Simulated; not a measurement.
Reactions of CH₃BrOSn, SMILES `C[O][Sn][Br]`.

Program: an electronic-structure code. Geometries: PBE0-D4/def2-TZVP. ΔE: electronic, gas phase. CCSD(T)/CBS adds triple-zeta CCSD(T) − MP2 to the extrapolated MP2 energy (def2 sets, frozen cores). This one scheme is used for every species. DFT in def2-TZVPP. Elements past krypton have def2 core potentials. For Br, I, Sn, Ti outer-core shells are correlated without core-valence functions, which leaves a few kJ/mol of doubt a bond. Scalar relativity is left out up to krypton. Each species was taken in one conformer, which may not be the lowest.

| reaction | HF/CBS(def2) (kJ/mol) | PBE0-D4 (kJ/mol) | CCSD/CBS(def2) (kJ/mol) | MP2/CBS(def2) (kJ/mol) | CCSD(T)/CBS(def2) (kJ/mol) |
| --- | --- | --- | --- | --- | --- |
| `C[O][Sn][Br]` + `[NH2][Ti]([OH])([OH])[OH]` → `C[O][Sn][NH2]` + `[OH][Ti]([OH])([OH])[Br]` | 30 | 25 | 29 | 20 | 24 |
| `C[O][Sn][Br]` + `[OH][SnH2][Br]` → `C[O][Sn][OH]` + `[Br][SnH2][Br]` | 8 | 8 | 6 | 6 | 6 |
| `C[O][Sn][Br]` + `CS[SiH3]` → `C[O][Sn][S]C` + `[SiH3]Br` | 45 | 40 | 39 | 37 | 37 |
| `C[O][Sn][Br]` + `OB(O)Cl` → `[Cl][Sn][Br]` + `COB(O)O` | -127 | -101 | -103 | -94 | -97 |
| `C[O][Sn][Br]` + `CC[SiH2]N` → `C[CH2][Sn][Br]` + `CO[SiH2]N` | -20 | -2 | -9 | -6 | -6 |
| `C[O][Sn][Br]` + `CC(F)(Cl)I` → `C[O][Sn][CH3]` + `FC(Cl)(Br)I` | 286 | 256 | 260 | 258 | 255 |
| `C[O][Sn][Br]` + `O=CBF` → `C[O][Sn][F]` + `O=CBBr` | 116 | 97 | 97 | 93 | 94 |
| `C[O][Sn][Br]` + `FCCCl` → `[F][Sn][Br]` + `COCCCl` | -42 | -39 | -39 | -38 | -38 |
| `C[O][Sn][Br]` + `N[SiH](N)F` → `[NH2][Sn][Br]` + `CO[SiH](N)F` | -25 | -12 | -14 | -10 | -12 |
| `C[O][Sn][Br]` + `FC(F)(F)S` → `CSC(F)(F)F` + `[OH][Sn][Br]` | -39 | -46 | -47 | -53 | -48 |

Largest T1 diagnostic: 0.024, for `[NH2][Ti]([OH])([OH])[OH]`.

Wall times of runs on species here (3 to 13 atoms): PBE0-D4/def2-TZVPP single point (31 runs), 0.9 to 10 s each on 2 to 8 threads; PBE0-D4/def2-TZVP vibrational analysis (27 runs), 18 s to 4.5 min each on 2 to 8 threads, plus one NVIDIA H100 GPU for one of the runs. They ran on various AMD EPYC, Arm Neoverse and Intel Xeon processors (where recorded). Some hosts and some GPUs were shared, so the times are rough. The program was a development build.
